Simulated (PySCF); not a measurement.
A series of related molecules.

All values: CAM-B3LYP/def2-SVPD (PySCF) at PBE0-D3(BJ)/def2-SVP geometries, gas phase, one conformer each. Core orbitals are frozen in the response; Δα² is half the sum of the squared differences of the principal polarisabilities. The calculation is non-relativistic, for germanium too.

**Question.** Rank by vertical ionisation energy (ΔSCF), lowest first.
A. `CC(=S)[SiH2][CH2][GeH3]`
B. `[CH2]([SiH2]C(F)(F)F)[GeH3]`
C. `[GeH3][CH2][SiH2]CC#N`
D. `S[SiH2][CH2][GeH3]`
E. `[SiH3]S[SiH2][CH2][GeH3]`

**Answer.** A (8.39 eV), E (9.34 eV), D (9.54 eV), C (10.86 eV), B (11.12 eV).

**Question.** Rank by HOMO energy, lowest first.
A. `CC([SiH2][CH2][GeH3])=S`
B. `[GeH3][CH2][SiH2]S[SiH3]`
C. `FC(F)(F)[SiH2][CH2][GeH3]`
D. `N#CC[SiH2][CH2][GeH3]`

**Answer.** C (-10.38 eV), D (-10.14 eV), B (-8.64 eV), A (-7.69 eV).

**Question.** Rank by mean static polarisability, lowest first.
A. `CC(=S)[SiH2][CH2][GeH3]`
B. `[SiH3]S[SiH2][CH2][GeH3]`
C. `S[SiH2][CH2][GeH3]`
D. `FC(F)(F)[SiH2][CH2][GeH3]`
E. `N#CC[SiH2][CH2][GeH3]`

**Answer.** D (12.54 Å³), C (13.97 Å³), E (14.20 Å³), A (17.12 Å³), B (18.12 Å³).

All values together:

| SMILES | formula | μ (D) | HOMO (eV) | LUMO (eV) | α (Å³) | Δα (Å³) | electrons | α per electron (Å³) | ΔSCF removal energy (eV) |
| --- | --- | --- | --- | --- | --- | --- | --- | --- | --- |
| CC(=S)[SiH2][CH2][GeH3] | C3H10GeSSi | 1.80 | -7.69 | -1.34 | 17.12 | 3.86 | 90 | 0.190 | 8.39 |
| N#CC[SiH2][CH2][GeH3] | C3H9GeNSi | 3.63 | -10.14 | 0.68 | 14.20 | 2.36 | 80 | 0.178 | 10.86 |
| FC(F)(F)[SiH2][CH2][GeH3] | C2H7F3GeSi | 2.75 | -10.38 | 0.71 | 12.54 | 2.84 | 92 | 0.136 | 11.12 |
| [SiH3]S[SiH2][CH2][GeH3] | CH10GeSSi2 | 0.66 | -8.64 | 0.63 | 18.12 | 8.46 | 92 | 0.197 | 9.34 |
| S[SiH2][CH2][GeH3] | CH8GeSSi | 1.52 | -8.67 | 0.69 | 13.97 | 5.58 | 76 | 0.184 | 9.54 |

Conformers: `[CH3:1][C:2](=[S:3])[SiH2:4][CH2:5][GeH3:6]` with C1–C2–Si4–C5 -161°, C2–Si4–C5–Ge6 70°; `[N:1]#[C:2][CH2:3][SiH2:4][CH2:5][GeH3:6]` with C2–C3–Si4–C5 -48°, C3–Si4–C5–Ge6 -56°; `[F:1][C:2]([F:3])([F:4])[SiH2:5][CH2:6][GeH3:7]` with C2–Si5–C6–Ge7 -57°; `[SiH3:1][S:2][SiH2:3][CH2:4][GeH3:5]` with Si1–S2–Si3–C4 180°, S2–Si3–C4–Ge5 179°; `[SH:1][SiH2:2][CH2:3][GeH3:4]` with H–S1–Si2–C3 -64°, S1–Si2–C3–Ge4 -173°.

**Question.** By how much does the ΔSCF value exceed −ε(HOMO) over the species that have both?

**Answer.** By 0.70 to 0.87 eV, 0.75 eV on average, over 5 species.

Time and hardware: 5 timed runs behind this (TDDFT CAM-B3LYP/def2-SVPD; inputs of 12 to 16 atoms) needed 99 s to 11 min of wall time each (median 3 min), on one thread of various Arm Neoverse processors. The hosts were shared, so the times are rough.
